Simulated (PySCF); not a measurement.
Predicted microwave data (PBE0-D3(BJ)/def2-SVP geometry optimisation, gas phase (PySCF)) for one isomer of C5H5F3:

```
Rotational constants : A = 4032, B = 1336, C = 1089 MHz
Dipole components    : |μa| = 1.58 D, |μb| = 1.01 D, |μc| = 0.01 D
Inertial defect      : -39.70 u·Å²
κ                    : -0.83
```

**Question.** Which candidate fits, each taken in the one conformer that was computed?
A. `[F:1]/[CH:2]=[C:3](/[CH:4]=[CH:5]/[F:6])[CH2:7][F:8]` with C2–C3–C4–C5 173°, C2–C3–C7–F8 -127°
B. `[F:1][C:2]([F:3])=[C:4]([F:5])[CH:6]1[CH2:7][CH2:8]1` with C2–C4–C6–C7 148°
C. `CCC#CC(F)(F)F`

**Answer.** B. It is FC(F)=C(F)C1CC1, an asymmetric top. The candidates at the same level (rigid rotor, commonest isotopes):

```csv
SMILES,A (MHz),B (MHz),C (MHz),μa (D),μb (D),μc (D),Δ (u·Å²),point group,rotor
CCC#CC(F)(F)F,4589,872.8,849.7,3.45,0.39,0.00,-94.34,C1,near-prolate asymmetric top
F/C=C(/C=C/F)CF,3278,1119,857.5,0.83,0.91,0.93,-16.40,C1,asymmetric top
FC(F)=C(F)C1CC1,4032,1336,1089,1.58,1.01,0.01,-39.70,near Cs,asymmetric top
```

`CCC#CC(F)(F)F` has B 35 % too low; `F/C=C(/C=C/F)CF` has C 21 % too low. No structure here is proved a minimum.

Cost: 3 timed runs behind this (PBE0-D3(BJ)/def2-SVP geometry optimisation; inputs of 13 atoms) took 40 to 60 s of wall time each, on one thread of Arm Neoverse V1 or Arm Neoverse V2 (where recorded). Some hosts were shared with other jobs.
